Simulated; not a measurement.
## A barrier at the coupled-cluster level

Start structure (CH₇ClOSi, singlet), relaxed at PBE0-D4/def2-TZVP:

| atom | x (Å) | y (Å) | z (Å) |
| --- | --- | --- | --- |
| Si1 | -0.9854 | -0.1297 | 1.2810 |
| O2 | 0.0105 | 0.1576 | 0.0271 |
| C3 | 0.4550 | -0.8287 | -0.8821 |
| H4 | -2.2399 | -0.7780 | 0.8297 |
| H5 | -1.2071 | 1.1649 | 1.9503 |
| Cl6 | -0.1244 | -1.4288 | 2.6227 |
| H7 | 1.0092 | 2.2917 | -0.9991 |
| H8 | 1.3454 | 2.7946 | -1.4384 |
| H9 | 1.1408 | -1.5271 | -0.3944 |
| H10 | -0.3852 | -1.3914 | -1.3030 |
| H11 | 0.9810 | -0.3250 | -1.6938 |

The step: CH₅ClOSi ([CH3][O][SiH2][Cl]) + H₂ → SiH₃Cl ([SiH3][Cl]) + CH₄O ([CH3][OH]); bonds formed: Si1–H8, O2–H7; bonds broken: Si1–O2, H7–H8. Program: an electronic-structure code. Basis: def2-TZVPP and def2-QZVPP. Cores are frozen in the correlated methods. Extrapolation: Hartree–Fock as exp(−7.88 √X), correlation as X^−2.97. Energies below are by CCSD(T) at an estimated basis limit (MP2 extrapolated from triple and quadruple zeta, plus CCSD(T) − MP2 in triple zeta).

Task: What are the electronic barrier and the energy of the step, from the start structure to the end structure? (To be estimated.)

Result: The calculation gives: Barrier 54.81 kcal/mol; step energy 16.93 kcal/mol (uphill); reverse barrier, their difference, 37.89 kcal/mol. Barrier and step energy count from the start structure, the reverse barrier from the end structure.

The saddle point: One imaginary mode of 1297i cm⁻¹.
| pair | start (Å) | saddle (Å) | end (Å) |
| --- | --- | --- | --- |
| Si1–H8 | 4.62 | 1.73 | 1.48 |
| O2–H7 | 2.57 | 1.13 | 0.96 |
| Si1–O2 | 1.63 | 1.82 | 2.60 |
| H7–H8 | 0.75 | 1.13 | 2.94 |

Zero-point energy (harmonic, PBE0-D4): ZPE is 46.06 kcal/mol at the start and 47.52 kcal/mol at the saddle, so the barrier goes from 54.81 to 56.28 kcal/mol.

The T1 diagnostic stays at or below 0.012.

Labels in which every atom is bracketed show which atoms are joined, not bond orders.

For scale, one of the runs: CCSD(T)/def2-TZVPP, 244 basis functions, launched by `dft run in.yaml --threads 4 --pin off --events-out ev --progress --plain --max-ram 9574MiB`. Hardware: 4 CPU threads of an Intel Xeon, shared host. Wall time 2.6 min; peak host memory 4.7 GiB.
